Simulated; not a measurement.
Reactions of B₂H₅N, SMILES `BBN`.

Gas-phase electronic energies from the program, PBE0-D4/def2-TZVP geometries. CCSD(T)/CBS adds triple-zeta CCSD(T) − MP2 to the extrapolated MP2 energy (def2 sets, frozen cores). This one scheme is used for every species. Functionals use def2-TZVPP. For Ge outer-core shells are correlated without core-valence functions, which leaves a few kJ/mol of doubt a bond. Scalar relativity is left out up to krypton. One conformer a species, not always the lowest. Close contacts that the SMILES don't draw, and that count in the energies: Cl···B 2.13 Å in `BC(C)Cl`.

| reaction | HF/CBS(def2) (eV) | B2PLYP (eV) | CCSD(T)/CBS(def2) (eV) |
| --- | --- | --- | --- |
| `BBN` + `O[SiH](O)F` → `BO[SiH](O)F` + `BN` | -1.74 | -1.65 | -1.61 |
| `BBN` + `CCCl` → `BC(C)Cl` + `BN` | -0.13 | -0.38 | -0.40 |
| `BBN` + `[CH3][GeH]([NH2])[SH]` → `[BH2][GeH]([CH3])[NH2]` + `NBS` | -0.08 | -0.14 | -0.17 |
| `BBN` + `CCCl` → `BBCCCl` + NH₃ | 1.39 | 1.37 | 1.29 |
| `BBN` + CH₃OH → `BOC` + `BN` | -1.86 | -1.89 | -1.82 |
| `BBN` + `SBS` → `BSBS` + `BN` | -1.01 | -1.08 | -1.08 |
| `BBN` + `C1N[SiH2]1` → `NBC1N[SiH2]1` + BH₃ | -0.35 | -0.35 | -0.38 |
| `BBN` + `CCN` → `CCNBN` + BH₃ | -1.28 | -1.20 | -1.19 |
| `BBN` + `C=C([SiH3])S` → `BSC(=C)[SiH3]` + `BN` | -1.22 | -1.37 | -1.39 |
| `BBN` + `NB(O)Cl` → `BOB(N)Cl` + `BN` | -1.60 | -1.54 | -1.51 |

Largest T1 diagnostic: 0.015, for `BSBS`.

Wall times of runs on species here (4 to 14 atoms): PBE0-D4/def2-TZVPP single point (24 runs), 0.45 to 6 s each; PBE0-D4/def2-TZVP vibrational analysis (19 runs), 3.5 s to 4.3 min each. They ran on 2 to 4 threads of various AMD EPYC, Arm Neoverse and Intel Xeon processors (where recorded). Some hosts were shared, and the program was a development build.
